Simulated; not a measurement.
At VIII, configuration [Xe] 4f14 5d10. Method: non-relativistic Kohn-Sham, PBE, spin-polarised, spherical densities, point nucleus; relativity is left out, which matters for an element this heavy; computed with a radial shooting solver on a logarithmic mesh with Libxc functionals.

Normalised radial functions P(r) = r R(r), r in bohr:

r              5p       6s
0.001227   0.0020   0.0311
0.001905   0.0048   0.0454
0.002935   0.0109   0.0638
0.004557   0.0245   0.0850
0.007075   0.0529   0.1023
0.0109     0.1060   0.1012
0.01692    0.1946   0.0590
0.02607    0.2986  -0.0372
0.04047    0.3322  -0.1497
0.06284    0.1255  -0.1372
0.0968    -0.3117   0.0905
0.1503    -0.4267   0.2335
0.2315     0.2820  -0.1180
0.3595     0.6463  -0.3026
0.5582    -0.4728   0.3236
0.8597    -1.2462   0.3530
1.335     -0.6648  -0.6198
2.073     -0.1055  -0.8187
3.193     -0.0037  -0.2344
4.957     0.0000  -0.0114

5p: eigenvalue -191.02 eV, 3 radial nodes at r = 0.0720, 0.202, 0.481 bohr, <r> = 0.928 bohr, 90 % of the charge inside 1.32 bohr. 6s (empty): eigenvalue -84.856 eV, 5 radial nodes at r = 0.0226, 0.0840, 0.208, 0.458, 1.02 bohr, <r> = 1.86 bohr, 90 % of the charge inside 2.59 bohr.

Run time: the calculation behind this took 0.31 s of wall time on one thread (processor not recorded).
